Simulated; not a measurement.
Consider the formal exchange of groups at a Ga–N bond: `[NH2][GaH][CH]=O` + `NC(O)O` → `O=[CH][GaH2]` + `NC(N)(O)O`.

Gas-phase electronic energies from the program, PBE0-D4/def2-TZVP geometries. CCSD(T)/CBS adds triple-zeta CCSD(T) − MP2 to the extrapolated MP2 energy (def2 sets, frozen cores). Functionals use def2-TZVPP. HSE06 is defined as in plane-wave codes. For Ga outer-core shells are correlated without core-valence functions, which leaves a few kJ/mol of doubt a bond. Scalar relativity is left out up to krypton. One conformer a species, not always the lowest.

| level | ΔE (kcal/mol) | difference from CCSD(T)/CBS |
| --- | --- | --- |
| LDA (SPW92) | 18.3 | -3.9 |
| BLYP | 22.9 | 0.7 |
| r2SCANh | 20.1 | -2.1 |
| r2SCAN0 | 19.8 | -2.4 |
| HSE06 | 19.9 | -2.3 |
| BHLYP | 21.0 | -1.2 |
| CAM-B3LYP | 21.1 | -1.1 |
| CCSD/def2-TZVPP | 21.2 | -1.0 |
| MP2/def2-QZVPP | 23.1 | 0.9 |
| CCSD/CBS(def2) | 22.3 | 0.1 |
| CCSD(T)/CBS | 22.2 | 0 |

Largest T1 diagnostic among the species: 0.017.

In def2-TZVPP, CCSD(T) changes the Hartree–Fock value by +1.3 kcal/mol (the triples alone add −0.0 kcal/mol) and MP2 changes it by +2.6 kcal/mol. Leaving LDA and LC-ωPBE aside and taking each functional with its dispersion term where it has one, the values, not all of them listed here, spread over 4.2 kcal/mol, from B97M-V to B2PLYP. LDA lies −2.3 kcal/mol from PBE without D4. From BLYP to BHLYP (50 % exact exchange), in def2-TZVPP and without D4, ΔE moves by −1.9 kcal/mol.

CCSD(T)/CBS has its own doubt, a few kJ/mol and more with outer-core shells, so smaller differences from it don't rank the levels.

Wall-clock times of runs on species here (6 to 11 atoms): LC-wPBE/def2-TZVPP single point (4 runs), 1.9 to 2.1 s each; B97M-V/def2-TZVPP single point (4 runs), 6 to 7 s each; PBE0-D4/def2-TZVP relaxation (4 runs), 15 to 32 s each; PBE0-D4/def2-TZVP vibrational analysis (4 runs), 58 to 99 s each. They ran on 2 to 4 threads of various Arm Neoverse and Intel Xeon processors. The hosts were shared, and the program was a development build.
